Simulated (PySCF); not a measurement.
Isomers of C5H9ClO2, from PBE0-D3(BJ)/def2-SVP geometry optimisation, gas phase in PySCF. One conformer each, no zero-point energy, no frequencies.

Problem. Which isomer lies lowest at this level?
A. `[CH3:1][C:2](=[O:3])[O:4][C@H:5]([CH3:6])[CH2:7][Cl:8]` with C1–C2–O4–C5 -178°, C2–O4–C5–C6 -162°, O4–C5–C7–Cl8 58°: A = 2404, B = 1100, C = 965.3 MHz, dipole 1.52 D
B. `[CH3:1][C@@H:2]1[O:3][CH2:4][O:5][C@H:6]1[CH2:7][Cl:8]` with O5–C6–C7–Cl8 61°, C1–C2–O3–C4 -157°, C2–O3–C4–O5 38°, O3–C4–O5–C6 -25°, C4–O5–C6–C7 -122°: A = 2551, B = 1299, C = 1087 MHz, dipole 1.94 D
C. `[CH2:1]=[C:2]([Cl:3])[CH2:4][O:5][CH2:6][CH2:7][OH:8]` with C1–C2–C4–O5 3°, C2–C4–O5–C6 -177°, C4–O5–C6–C7 -172°, O5–C6–C7–O8 60°, C6–C7–O8–H -50°: A = 4750, B = 638.6, C = 594.3 MHz, dipole 1.41 D
D. `[CH3:1][C:2]([CH3:3])([Cl:4])[CH2:5][C:6](=[O:7])[OH:8]` with C1–C2–C5–C6 66°, C2–C5–C6–O7 -7°, C5–C6–O8–H 179°: A = 3029, B = 1004, C = 904.5 MHz, dipole 1.80 D
E. `[Cl:1][CH2:2][C@@H:3]1[CH2:4][CH2:5][O:6][CH2:7][O:8]1` with Cl1–C2–C3–C4 -65°, C2–C3–C4–C5 -171°, C3–C4–C5–O6 53°, C4–C5–O6–C7 -57°, C5–O6–C7–O8 61°: A = 4250, B = 925.2, C = 798.3 MHz, dipole 0.83 D

Solution. D. That is `CC(C)(Cl)CC(=O)O`, 9.7 kcal/mol below the next.

```csv
SMILES,mapped SMILES,E (Eh),relative (kcal/mol),relative (kJ/mol),dipole (D)
CC(C)(Cl)CC(=O)O,[CH3:1][C:2]([CH3:3])([Cl:4])[CH2:5][C:6](=[O:7])[OH:8],-805.70631,0.0,0.0,1.80
CC(=O)O[C@H](C)CCl,[CH3:1][C:2](=[O:3])[O:4][C@H:5]([CH3:6])[CH2:7][Cl:8],-805.69086,9.7,40.6,1.52
ClC[C@@H]1CCOCO1,[Cl:1][CH2:2][C@@H:3]1[CH2:4][CH2:5][O:6][CH2:7][O:8]1,-805.65751,30.6,128.1,0.83
C[C@@H]1OCO[C@H]1CCl,[CH3:1][C@@H:2]1[O:3][CH2:4][O:5][C@H:6]1[CH2:7][Cl:8],-805.65551,31.9,133.4,1.94
C=C(Cl)COCCO,[CH2:1]=[C:2]([Cl:3])[CH2:4][O:5][CH2:6][CH2:7][OH:8],-805.61890,54.9,229.5,1.41
```

As drawn, the lowest has a C=O bond and a C(=O)–O unit, which the highest lacks; the highest has a C=C bond outside aromatic rings, which the lowest lacks.

Timing: 5 timed runs behind this (PBE0-D3(BJ)/def2-SVP geometry optimisation; inputs of 17 atoms) needed 52 s to 4 min of wall time each (median 76 s), on one thread of various Intel Xeon processors (where recorded). Some hosts were shared with other jobs.
